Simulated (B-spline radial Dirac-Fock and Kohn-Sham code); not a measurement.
What relativity does to the binding energies of Cf⁺

System: californium as Cf⁺ in the configuration [Rn] 5f10 7s1.

Both columns are ΔSCF binding energies of the configuration average from a radial B-spline solver: non-relativistic Hartree-Fock with a point nucleus, and Dirac-Fock with a finite nucleus and the Coulomb interaction alone, averaged over the two j levels with weights 2j+1.

| shell | Hartree-Fock (eV) | Dirac-Fock (eV) | shift (eV) | shift (%) |
| --- | --- | --- | --- | --- |
| 1s | 115191.9 | 135868.3 | +20676.46 | +17.95 |
| 2s | 20384.4 | 26163.5 | +5779.13 | +28.35 |
| 2p | 19737.7 | 21743.8 | +2006.04 | +10.16 |
| 3s | 5304.0 | 6808.5 | +1504.46 | +28.36 |
| 3p | 4984.2 | 5565.9 | +581.70 | +11.67 |
| 3d | 4392.9 | 4363.9 | -29.06 | -0.66 |
| 4s | 1417.9 | 1839.5 | +421.64 | +29.74 |
| 4p | 1265.7 | 1423.6 | +157.83 | +12.47 |
| 4d | 983.1 | 972.7 | -10.35 | -1.05 |
| 4f | 587.9 | 540.2 | -47.68 | -8.11 |
| 5s | 326.8 | 434.8 | +108.03 | +33.06 |
| 5p | 263.7 | 299.3 | +35.61 | +13.51 |
| 5d | 151.4 | 145.2 | -6.21 | -4.10 |
| 5f | 22.63 | 13.64 | -8.99 | -39.71 |
| 6p | 32.81 | 36.79 | +3.98 | +12.12 |
| 7s | 9.54 | 11.27 | +1.73 | +18.16 |

Relativity binds 1s, 2s, 2p, 3s, 3p, 4s, 4p, 5s, 5p, 6p, 7s more strongly, among those listed most of all 5s in relative terms, and 3d, 4d, 4f, 5d, 5f more weakly, because the contracted s and p shells screen the nucleus better.

Values without a named source are computed, but for edge energies of neutral atoms, which are taken from tables.
